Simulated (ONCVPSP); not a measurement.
Pseudopotential generation for Am: ONCV, PBE, scalar-relativistic.

- Element: Am
- Generator: ONCVPSP 4.0.1
- Type: optimised norm-conserving Vanderbilt (ONCV)
- Functional: PBE
- Relativity: scalar-relativistic
- Frozen core: [Xe] 4f14 5d10
- Valence charge: 17
- Reference configuration: 5f7 6s2 6p6 7s2
- Partial waves: 6s+7s: rc 2.40 bohr, ncon 4, nbas 8, qcut 4.8 1/bohr, 2 projectors; 6p: rc 2.35 bohr, ncon 3, nbas 6, qcut 5.8 1/bohr, 2 projectors, debl 0.7 Ha; d scattering state at 0.03 Ha: rc 2.35 bohr, ncon 4, nbas 9, qcut 2 1/bohr, 2 projectors, debl 0.6 Ha; 5f: rc 1.65 bohr, ncon 4, nbas 9, qcut 8.7 1/bohr, 2 projectors, debl 1.5 Ha
- Local potential: polynomial inside 1.35 bohr (lpopt 5, dvloc0 3 Ha)
- Core correction: none

In the p channel the program set the typed energies aside and used -0.840, 0.250 Ha. In the d channel the program set the typed energies aside and used 0.050, 0.650 Ha.

Poles of the logarithmic derivatives, all-electron (AE) and pseudo (PS). s: poles at -1.7, 2.8 (AE) and -1.7, 2.8 (PS) Ha. p: poles at -0.4, 4.6 (AE) and -0.4, 3.5 (PS) Ha. d: poles at 1.2 (AE) and 1.2, 4.6 (PS) Ha. f: poles at 0.6 (AE) and 0.6 (PS) Ha. Test radii: s 2.44, p 2.38, d 2.38, f 1.67 bohr.

- Cutoffs needed: 35 Ha and 71 Ha (the cutoffs (Ha) at which the residual kinetic energy of the hardest occupied pseudo-wave falls to 1 and 0.1 mHa per electron)
- Ghost test: no bound ghost flagged; GHOST(+) flagged for s at 2.15 eV
- Configuration tests: 1 of 4 tests not solved or not reliable

The ONCVPSP run behind this took 6.9 s (wall time) on one thread (processor not recorded).
